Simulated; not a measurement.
The multiplicity was assumed; other spin states weren't computed. def2 core potentials replace the inner electrons of W.

Cartesian coordinates (Å):
```xyz
13

W      0.0000     0.0000    -0.0001
Si     2.3799    -0.0024     1.2041
Si     1.1909     2.0566     1.2091
Si    -1.1868     2.0577     1.2126
Si    -2.3762    -0.0011     1.2100
Si    -1.1886    -2.0609     1.2055
Si     1.1891    -2.0604     1.2039
Si     2.3757     0.0010    -1.2109
Si     1.1879     2.0609    -1.2061
Si    -1.1898     2.0613    -1.2024
Si    -2.3794     0.0026    -1.2050
Si    -1.1903    -2.0565    -1.2096
Si     1.1874    -2.0585    -1.2111
```
Charge 0, spin multiplicity 1.

Task: What is the computed charge on the central atom (Mulliken), total energy, HOMO–LUMO gap, dipole moment, LUMO and HOMO (PBE0-D3(BJ)/def2-TZVP // r2SCAN-D4/def2-SVP)?

Result: 
```yaml
charge on the central atom (Mulliken): 0.60 e
total_energy: -3539.8909 Ha
HOMO–LUMO gap: 3.10 eV
dipole_moment: 0.00 D
LUMO: -3.43 eV
HOMO: -6.53 eV
```
